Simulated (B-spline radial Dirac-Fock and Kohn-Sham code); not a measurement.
## Form factor and incoherent scattering function of Mt⁷⁹⁺

System: meitnerium as Mt⁷⁹⁺, [Ar] 3d10 4s2 (predicted ground configuration).

These are calculated numbers from a B-spline atomic structure program; the model is Dirac-Fock densities. f₀ is the Fourier transform of the spherical electron density, S the Waller-Hartree incoherent function, and s = sin θ/λ.

| s (Å⁻¹) | f₀ | S |
| --- | --- | --- |
| 0 | 30.000 | 0.000 |
| 0.03 | 29.997 | 0.003 |
| 0.04 | 29.995 | 0.005 |
| 0.05 | 29.993 | 0.008 |
| 0.07 | 29.986 | 0.016 |
| 0.08 | 29.982 | 0.021 |
| 0.11 | 29.966 | 0.039 |
| 0.14 | 29.944 | 0.063 |
| 0.18 | 29.908 | 0.103 |
| 0.23 | 29.850 | 0.168 |
| 0.3 | 29.746 | 0.284 |
| 0.39 | 29.573 | 0.473 |
| 0.5 | 29.303 | 0.763 |
| 0.65 | 28.839 | 1.247 |
| 0.84 | 28.105 | 1.976 |
| 1.08 | 26.978 | 3.017 |
| 1.4 | 25.216 | 4.495 |
| 1.81 | 22.714 | 6.385 |
| 2.33 | 19.482 | 8.677 |
| 3.01 | 15.636 | 11.442 |
| 3.89 | 11.704 | 14.465 |
| 5.02 | 8.366 | 17.541 |
| 6.48 | 6.130 | 20.644 |

f₀ starts at the number of electrons, 30, and has fallen to half at s ≈ 3.15 Å⁻¹. The sum of ⟨r²⟩ over the electrons is 0.3859 bohr².
